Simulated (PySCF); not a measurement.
**Rf⁶¹⁺ (rutherfordium, charge +61) across methods**

[Kr] 4d7, high-spin 4F determinant. Calculation: PySCF 2.14, in an uncontracted even-tempered set (17 s from 9.5 bohr⁻², ratio 2.5; 11 p from 12 bohr⁻², ratio 2.5; 8 d from 12 bohr⁻², ratio 2.5; 4 f from 56 bohr⁻², ratio 2.7; 3 g from 85 bohr⁻², ratio 2.7); the non-relativistic Hamiltonian (point nucleus).

```
 method   E (hartree)  mean ε 4p β (eV)  mean ε 4d α (eV)  mean ε 4d β (eV)  Σ⟨r²⟩ (bohr²)   ⟨S²⟩
   BP86     -31395.83           -4337.8           -4090.1           -4080.4          1.699  3.750
   PBE0     -31393.66           -4350.2           -4101.6           -4090.6          1.700  3.750
 r2SCAN     -31393.94           -4341.9           -4093.4           -4081.4          1.701  3.750
    LDA     -31380.88           -4336.6           -4089.2           -4078.8          1.700  3.750
r2SCAN0     -31394.12           -4353.6           -4104.2           -4091.8          1.701  3.750
    UHF  -31391.96233           -4386.9           -4134.7           -4120.8          1.701  3.750
    PBE     -31393.34           -4337.2           -4089.9           -4079.8          1.699  3.750
```

A non-relativistic calculation at this Z misses sizeable relativistic shifts. Spin-orbit coupling is strong in this species (close to jj coupling), so the high-spin LS determinant is a model state, not a physical level.
